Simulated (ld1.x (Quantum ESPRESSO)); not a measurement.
Building the TM semilocal potential for radon (Rn) (LDA (PZ), scalar-relativistic).

ld1.x (Quantum ESPRESSO) 7.5 was run on this input:

```
&input
   title='Rn', zed=86., rel=1, dft='PZ', iswitch=3,
   config='[Rn] 6d-2',
   nld=3, rlderiv=2.00, eminld=-4.0, emaxld=5.0, deld=0.02
 /
 &inputp
   pseudotype=1, tm=.true., lloc=0,
   nlcc=.true., rcore=1.10,
   file_pseudopw='Rn.pp', file_wfcaegen='ae.wfc', file_wfcncgen='nc.wfc'
 /
3
6P  2  1   6.00   0.00  1.85  1.85  0.0
6D  3  2  -2.00   0.05  1.50  1.50  0.0
6S  1  0   2.00   0.00  1.30  1.30  0.0
 &test
   configts(1)='6s2 6p6'
 /
```

Command:

```bash
ld1.x < Rn.in > Rn.out
```

Resulting log (shortened: banner, matrices, multipoles, cross overlaps and the repeated all-electron block are left out):

```
Program LD1 v.7.5
     --------------------------- All-electron run ----------------------------

     Rn
     scalar relativistic calculation

     atomic number is 86.00
     dft =PZ   lsd =0 sic =0 latt =0  beta=0.20 tr2=1.0E-14
     Exchange-correlation= PZ
                           (   1   1   0   0   0   0   0)
     mesh =1285 r(mesh) =  99.05277 a.u. xmin = -7.00 dx = 0.01250
     1 Ry =  13.60569312 eV, c = 137.03599908

     n l     nl                  e(Ry)          e(Ha)          e(eV)
     1 0     1S 1( 2.00)     -7245.3001     -3622.6501    -98577.3301
     2 0     2S 1( 2.00)     -1319.4306      -659.7153    -17951.7683
     2 1     2P 1( 6.00)     -1118.7788      -559.3894    -15221.7605
     3 0     3S 1( 2.00)      -323.5655      -161.7828     -4402.3335
     3 1     3P 1( 6.00)      -266.8615      -133.4307     -3630.8353
     4 0     4S 1( 2.00)       -77.0780       -38.5390     -1048.6996
     4 1     4P 1( 6.00)       -58.5165       -29.2582      -796.1569
     3 2     3D 1(10.00)      -212.5727      -106.2863     -2892.1988
     5 0     5S 1( 2.00)       -14.8354        -7.4177      -201.8461
     5 1     5P 1( 6.00)        -9.3973        -4.6987      -127.8573
     4 2     4D 1(10.00)       -38.1578       -19.0789      -519.1636
     6 0     6S 1( 2.00)        -1.6297        -0.8148       -22.1730
     5 2     5D 1(10.00)        -3.4098        -1.7049       -46.3928
     4 3     4F 1(14.00)       -15.9519        -7.9759      -217.0361
     6 1     6P 1( 6.00)        -0.5804        -0.2902        -7.8964

     final scf error:  9.0E-15 reached in  26 iterations

     Etot =  -47088.744520 Ry,  -23544.372260 Ha, -640675.007483 eV

     Ekin =   54029.007421 Ry,   27014.503711 Ha,  735102.094715 eV
     Encl = -118205.602175 Ry,  -59102.801087 Ha,-1608269.148605 eV
     Eh   =   17902.680673 Ry,    8951.340336 Ha,  243578.379314 eV
     Exc  =    -814.830439 Ry,    -407.415220 Ha,  -11086.332906 eV

     normalization and overlap integrals

     s(1S/1S) =  1.000000  <r> =   0.0150  <r2> =    0.0003  r(max) =   0.0092
     s(2S/2S) =  1.000000  <r> =   0.0633  <r2> =    0.0048  r(max) =   0.0534
     s(2P/2P) =  1.000000  <r> =   0.0580  <r2> =    0.0041  r(max) =   0.0449
     s(3S/3S) =  1.000000  <r> =   0.1632  <r2> =    0.0305  r(max) =   0.1508
     s(3P/3P) =  1.000000  <r> =   0.1660  <r2> =    0.0320  r(max) =   0.1527
     s(4S/4S) =  1.000000  <r> =   0.3568  <r2> =    0.1436  r(max) =   0.3356
     s(4P/4P) =  1.000000  <r> =   0.3819  <r2> =    0.1657  r(max) =   0.3572
     s(3D/3D) =  1.000000  <r> =   0.1506  <r2> =    0.0265  r(max) =   0.1235
     s(5S/5S) =  1.000000  <r> =   0.7680  <r2> =    0.6600  r(max) =   0.7194
     s(5P/5P) =  1.000000  <r> =   0.8704  <r2> =    0.8521  r(max) =   0.8051
     s(4D/4D) =  1.000000  <r> =   0.3990  <r2> =    0.1834  r(max) =   0.3617
     s(6S/6S) =  1.000000  <r> =   1.8578  <r2> =    3.8869  r(max) =   1.6416
     s(5D/5D) =  1.000000  <r> =   1.0773  <r2> =    1.3296  r(max) =   0.9353
     s(4F/4F) =  1.000000  <r> =   0.4072  <r2> =    0.1963  r(max) =   0.3192
     s(6P/6P) =  1.000000  <r> =   2.4763  <r2> =    7.0373  r(max) =   2.0558

     ------------------------ End of All-electron run ------------------------

     --------------------- Generating NC pseudopotential ---------------------

      Generating local pot.: lloc=0, matching radius rcloc =   1.3000

      Computing core charge for nlcc:

       r > 1.10 : true rho core
       r < 1.10 : rho core = a sin(br)/r    a=  27.56  b=   2.30

      Integrated core pseudo-charge :  19.49

      Wfc   6P  rcut= 1.860  Using Troullier-Martins method

      Wfc   6D  rcut= 1.485  Using Troullier-Martins method

     ------------------- End of pseudopotential generation -------------------

     Computing logarithmic derivative in   1.99256
     Computing logarithmic derivative in   1.99256
     Computing the partial wave expansion
       no projector for channel:   0
     R is outside the sphere for l=    1 j= 0.00
     R is outside the sphere for l=    2 j= 0.00

     ---------------------- Testing the pseudopotential ----------------------

     Rn
     scalar relativistic calculation

     atomic number is 86.00   valence charge is  8.00
     dft =PZ   lsd =0 sic =0 latt =0  beta=0.20 tr2=1.0E-14
     mesh =1285 r(mesh) =  99.05277 xmin = -7.00 dx = 0.01250

     n l     nl             e AE (Ry)        e PS (Ry)    De AE-PS (Ry)
     1 0     6S   1( 2.00)       -1.62969       -1.62966       -0.00003
     2 1     6P   1( 6.00)       -0.58037       -0.58037       -0.00000

     eps = 5.0E-15  iter = 17

     Etot =  -47088.744520 Ry,  -23544.372260 Ha, -640675.007483 eV
     Etotps =   -67.907221 Ry,     -33.953611 Ha,    -923.924813 eV

     Ekin =       8.362986 Ry,       4.181493 Ha,     113.784226 eV
     Encl =     -57.417761 Ry,     -28.708880 Ha,    -781.208432 eV
     Ehrt =      24.837142 Ry,      12.418571 Ha,     337.926536 eV
     Ecxc =     -44.552066 Ry,     -22.276033 Ha,    -606.161742 eV
     (Ecc =     -37.382563 Ry,     -18.691282 Ha,    -508.615684 eV)
     Epseu=       0.862477 Ry,       0.431239 Ha,      11.734599 eV

     ---------------------- End of pseudopotential test ----------------------
```

Generation and configuration tests took about 1.9 s on one core of a shared server CPU.

Transferability test of the new file with ld1.x, input:

```
&input
   title='Rn', zed=86., rel=1, dft='PZ', iswitch=2,
   config='[Rn] 6d-2'
 /
 &test
   file_pseudo='Rn.pp', nconf=9,
   configts(1)='6s2 6p6',
   configts(2)='6s2 6p5',
   configts(3)='6s2 6p4',
   configts(4)='6s2 6p3',
   configts(5)='6s2 6p5.5',
   configts(6)='6s2 6p2',
   configts(7)='6s1 6p6',
   configts(8)='6s2 6p5', lsdts(8)=1,
   configts(9)='6s2 6p4', lsdts(9)=1
 /
```

```bash
ld1.x < Rn.test.in > Rn.test.out
```

Pseudopotential blocks of its output, shortened (energy terms left out):

```
     ---------------------- Testing the pseudopotential ----------------------

     n l     nl             e AE (Ry)        e PS (Ry)    De AE-PS (Ry)
     1 0     6S   1( 2.00)       -1.62969       -1.62966       -0.00003
     2 1     6P   1( 6.00)       -0.58037       -0.58037       -0.00000

     eps = 7.6E-15  iter = 13

     Etot =  -47088.744520 Ry,  -23544.372260 Ha, -640675.007483 eV
     Etotps =   -67.907221 Ry,     -33.953611 Ha,    -923.924814 eV

     ---------------------- End of pseudopotential test ----------------------

          ---------------------- Testing the pseudopotential ----------------------

     n l     nl             e AE (Ry)        e PS (Ry)    De AE-PS (Ry)
     1 0     6S   1( 2.00)       -2.28528       -2.28506       -0.00022
     2 1     6P   1( 5.00)       -1.18756       -1.18764        0.00008

     eps = 9.5E-15  iter = 15

     Etot =  -47087.866530 Ry,  -23543.933265 Ha, -640663.061821 eV
     Etotps =   -67.028779 Ry,     -33.514389 Ha,    -911.972995 eV
     dEtot_ae =       0.877990 Ry
     dEtot_ps =       0.878443 Ry,   Delta E=      -0.000453 Ry

     ---------------------- End of pseudopotential test ----------------------

          ---------------------- Testing the pseudopotential ----------------------

     n l     nl             e AE (Ry)        e PS (Ry)    De AE-PS (Ry)
     1 0     6S   1( 2.00)       -3.00425       -3.00462        0.00037
     2 1     6P   1( 4.00)       -1.85311       -1.85392        0.00080

     eps = 6.3E-15  iter = 14

     Etot =  -47086.351290 Ry,  -23543.175645 Ha, -640642.445928 eV
     Etotps =   -65.512382 Ry,     -32.756191 Ha,    -891.341365 eV
     dEtot_ae =       2.393230 Ry
     dEtot_ps =       2.394839 Ry,   Delta E=      -0.001609 Ry

     ---------------------- End of pseudopotential test ----------------------

          ---------------------- Testing the pseudopotential ----------------------

     n l     nl             e AE (Ry)        e PS (Ry)    De AE-PS (Ry)
     1 0     6S   1( 2.00)       -3.77334       -3.77576        0.00242
     2 1     6P   1( 3.00)       -2.56531       -2.56809        0.00278

     eps = 7.6E-15  iter = 16

     Etot =  -47084.146773 Ry,  -23542.073386 Ha, -640612.451946 eV
     Etotps =   -63.305033 Ry,     -31.652516 Ha,    -861.308851 eV
     dEtot_ae =       4.597747 Ry
     dEtot_ps =       4.602188 Ry,   Delta E=      -0.004441 Ry

     ---------------------- End of pseudopotential test ----------------------

          ---------------------- Testing the pseudopotential ----------------------

     n l     nl             e AE (Ry)        e PS (Ry)    De AE-PS (Ry)
     1 0     6S   1( 2.00)       -1.94841       -1.94822       -0.00019
     2 1     6P   1( 5.50)       -0.87568       -0.87567       -0.00001

     eps = 5.1E-15  iter = 14

     Etot =  -47088.381439 Ry,  -23544.190719 Ha, -640670.067513 eV
     Etotps =   -67.543959 Ry,     -33.771979 Ha,    -918.982378 eV
     dEtot_ae =       0.363081 Ry
     dEtot_ps =       0.363262 Ry,   Delta E=      -0.000181 Ry

     ---------------------- End of pseudopotential test ----------------------

          ---------------------- Testing the pseudopotential ----------------------

     n l     nl             e AE (Ry)        e PS (Ry)    De AE-PS (Ry)
     1 0     6S   1( 2.00)       -4.58400       -4.59074        0.00674  !
     2 1     6P   1( 2.00)       -3.31615       -3.32298        0.00683  !

     eps = 1.1E-15  iter = 17

     Etot =  -47081.210532 Ry,  -23540.605266 Ha, -640572.502351 eV
     Etotps =   -60.362652 Ry,     -30.181326 Ha,    -821.275723 eV
     dEtot_ae =       7.533988 Ry
     dEtot_ps =       7.544569 Ry,   Delta E=      -0.010581 Ry

     ---------------------- End of pseudopotential test ----------------------

          ---------------------- Testing the pseudopotential ----------------------

     n l     nl             e AE (Ry)        e PS (Ry)    De AE-PS (Ry)
     1 0     6S   1( 1.00)       -2.35802       -2.36417        0.00615  !
     2 1     6P   1( 6.00)       -1.23771       -1.23786        0.00015

     eps = 7.4E-15  iter = 10

     Etot =  -47086.757606 Ry,  -23543.378803 Ha, -640647.974142 eV
     Etotps =   -65.917125 Ry,     -32.958563 Ha,    -896.848177 eV
     dEtot_ae =       1.986914 Ry
     dEtot_ps =       1.990096 Ry,   Delta E=      -0.003182 Ry

     ---------------------- End of pseudopotential test ----------------------

          ---------------------- Testing the pseudopotential ----------------------

     n l     nl             e AE (Ry)        e PS (Ry)    De AE-PS (Ry)
     1 0     6S   1( 1.00)       -2.30145       -2.30137       -0.00008
     2 1     6P   1( 3.00)       -1.20485       -1.20500        0.00015
     1 0     6S   2( 1.00)       -2.26688       -2.26658       -0.00030
     2 1     6P   2( 2.00)       -1.16802       -1.16806        0.00004

     eps = 5.9E-15  iter = 16

     Etot =  -47087.875718 Ry,  -23543.937859 Ha, -640663.186830 eV
     Etotps =   -67.038000 Ry,     -33.519000 Ha,    -912.098450 eV
     dEtot_ae =       0.868802 Ry
     dEtot_ps =       0.869222 Ry,   Delta E=      -0.000420 Ry

     ---------------------- End of pseudopotential test ----------------------

          ---------------------- Testing the pseudopotential ----------------------

     n l     nl             e AE (Ry)        e PS (Ry)    De AE-PS (Ry)
     1 0     6S   1( 1.00)       -3.03812       -3.03880        0.00068
     2 1     6P   1( 3.00)       -1.89006       -1.89100        0.00095
     1 0     6S   2( 1.00)       -2.96059       -2.96116        0.00057
     2 1     6P   2( 1.00)       -1.80551       -1.80650        0.00099

     eps = 4.6E-15  iter = 14

     Etot =  -47086.393140 Ry,  -23543.196570 Ha, -640643.015335 eV
     Etotps =   -65.554251 Ry,     -32.777126 Ha,    -891.911025 eV
     dEtot_ae =       2.351379 Ry
     dEtot_ps =       2.352970 Ry,   Delta E=      -0.001591 Ry

     ---------------------- End of pseudopotential test ----------------------
```
